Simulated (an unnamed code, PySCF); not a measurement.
Dimer: C2H2 (SMILES C#C) (first 4 atoms) with H4OSi (SMILES O[SiH3]); geometry from B3LYP-D3(BJ)/def2-TZVP.
(charge 0, multiplicity 1):
```xyz
10

C      0.13516     0.80274     0.53672
C      0.22527    -0.38890     0.45588
H      0.05846     1.86120     0.60605
H      0.30894    -1.44646     0.38109
O     -1.08684    -0.08232     3.46669
Si     0.20468    -0.02885     4.48981
H     -0.89740    -0.01015     2.52316
H      1.15983    -1.13719     4.23434
H     -0.34313    -0.15380     5.85591
H      0.95316     1.24847     4.36967
```

Quantity: the interaction energy.

Counterpoise-corrected where a basis set is named; no monomer relaxation.

Cores are frozen in the correlated methods. CBS: X⁻³ extrapolation of the correlation energy, Hartree–Fock from the larger set.

Codes used: unnamed code; PySCF for the dispersion terms. Each number belongs to the level named beside it.

Costs are ratios of core time to PBE/def2-TZVPPD (roughly 7 s), for whole runs (searches for the state included, and forces where a run took them) on one shared machine, so rough; each difference counts from -3.53 kcal/mol (MP2/CBS(aug-cc-pV(D+d)Z, aug-cc-pV(T+d)Z) + ΔCCSD(T)/aug-cc-pV(D+d)Z, a level with limits of its own).

```
level                     basis functions  cost  difference (kcal/mol)
------------------------  ---------------  ----  ---------------------
BLYP/def2-TZVPPD                      264    ×1                   2.00
PBE/def2-TZVPPD                       264    ×1                   0.53
PBE-D3(BJ)/def2-TZVPPD                264    ×1                  -0.68
BHLYP/def2-TZVPPD                     264    ×1                   1.07
PBE0/def2-TZVPPD                      264    ×2                   0.58
PBE0-D3(BJ)/def2-TZVPPD               264    ×2                  -0.59
CAM-B3LYP/def2-TZVPPD                 264    ×2                   0.82
B3LYP-D3(BJ)/def2-TZVPPD              264    ×2                  -0.47
B97M-V/def2-TZVPPD                    264    ×3                  -0.19
B2PLYP/def2-TZVPPD                    264    ×3                   0.94
wB97M-V/def2-TZVPPD                   264    ×4                  -0.15
CCSD(T)/aug-cc-pV(D+d)Z               155    ×9                   0.77
```
